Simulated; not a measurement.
The gradient vanishes at this geometry of H5N, reached from a start meant as NH5, here in pieces HN + H2 + H2.

```xyz
6

N     -0.2494     0.0000     0.0000
H      0.7670     0.0000     0.0000
H      0.2356     2.1466     0.0000
H     -0.4945     2.0251     0.0000
H     -0.4945    -2.0251     0.0000
H      0.2356    -2.1466     0.0000
```
Charge 0, spin multiplicity 1. The HN piece is thus taken as a closed-shell singlet, an excited state: the ground state of free NH is a triplet.

A frequency calculation with Hartree-Fock/def2-TZVP, restricted as run follows. What does it show?

Saddle of order 3, 298i, 249i, 229i cm⁻¹. Harmonic wavenumbers (cm⁻¹): 298i, 249i, 229i, 192, 244, 252, 570, 593, 894, 3594, 4511, 4516. The lowest imaginary mode moves mainly H2, H4, H5, H3, H6. Stepping along it and relaxing lowers the energy by 130.6 kcal/mol: it ends as a complex of H3N + H2 (closest contact N1···H3 3.0 Å), SMILES N.[H][H], and the point group is then C3v (minimum of the loosely bound pieces). At the end point: Distances between the pieces and their soft modes are only loosely converged.
